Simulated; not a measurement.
# Cost against result

Saddle point of CH$_{5}$AlF$_{2}$O, closed shell (AlHF₂ ([F][AlH][F]) + CH₄O ([CH3][OH]) → CH₃AlF₂O ([CH3][O][Al]([F])[F]) + H₂; bonds formed: H2–H5; dative contacts that become bonds: Al1–O6; bonds broken: Al1–H2, H5–O6), PBE0-D4/def2-TZVP structure:

```tsv
atom	x (Å)	y (Å)	z (Å)
Al1	-1.4358	0.2027	-0.2019
H2	-1.4095	-1.3025	0.6904
F3	-1.3949	-0.0595	-1.8253
F4	-2.5139	1.2696	0.4207
H5	-0.4555	-0.8868	0.7963
O6	0.1927	0.1572	0.5549
C7	1.4977	0.1492	-0.0043
H8	1.7662	1.1664	-0.2934
H9	2.2048	-0.2011	0.7486
H10	1.5484	-0.4952	-0.8860
```

Barriers are electronic and count from the start structure reached by relaxing down the imaginary mode.

Program: an electronic-structure code. Basis: as named in each row. Cores are frozen in the correlated methods. B3LYP uses VWN-RPA correlation. Extrapolation: Hartree–Fock as exp(−7.88 √X), correlation as X^−2.97.

Times are rough, for one single point on 4 threads of a shared host (Arm Neoverse N1).

The estimate by CCSD(T) at an estimated basis limit (MP2 extrapolated from triple and quadruple zeta, plus CCSD(T) − MP2 in triple zeta) is 97.9 kJ/mol.

```tsv
method	basis	time (s)	barrier (kJ/mol)	method less estimate
HF	STO-3G	under 1	205.1	107.2
PBE-D4	STO-3G	under 1	65.1	-32.7
SPW92	def2-SVP	under 1	58.4	-39.5
B3LYP-D4	6-31G	1	129.8	32.0
PBE-D4	def2-SVP	1	70.6	-27.3
PBE0-D4	def2-SVP	1	88.7	-9.1
SPW92	def2-TZVPP	2	58.4	-39.5
PBE-D4	def2-TZVPP	3	69.9	-28.0
BLYP-D4	def2-TZVPP	3	77.8	-20.1
B3LYP-D4	def2-TZVPP	3	89.5	-8.3
BHLYP-D4	def2-TZVPP	4	108.3	10.5
PBE0-D4	def2-TZVPP	4	85.4	-12.5
CAM-B3LYP-D4	def2-TZVPP	4	94.7	-3.2
wB97M-V	def2-SVP	6	97.6	-0.3
r2SCAN-D4	def2-TZVPP	6	77.3	-20.6
r2SCAN0-D4	def2-TZVPP	6	89.6	-8.2
CCSD(T)	def2-SVP	7	107.2	9.4
B2PLYP	def2-TZVPP	7	91.7	-6.2
PBE-QIDH	def2-TZVPP	7	93.7	-4.1
RPA on PBE	def2-TZVPP	7	97.6	-0.2
wB97X-V	def2-TZVPP	11	97.8	0.0
wB97M-V	def2-TZVPP	12	97.4	-0.4
B97M-V	def2-TZVPP	13	93.4	-4.4
MP2	def2-QZVPP	27	89.6	-8.2
CCSD(T)	def2-TZVPP	210	98.2	0.3
```

All methods are single points on the PBE0-D4 structures.

T1 diagnostic: at most 0.013.

The step is the kind of ligand exchange by which a precursor binds to a hydroxyl group, or is hydrolysed, in atomic layer deposition of oxides.

Labels in which every atom is bracketed show which atoms are joined, not bond orders.
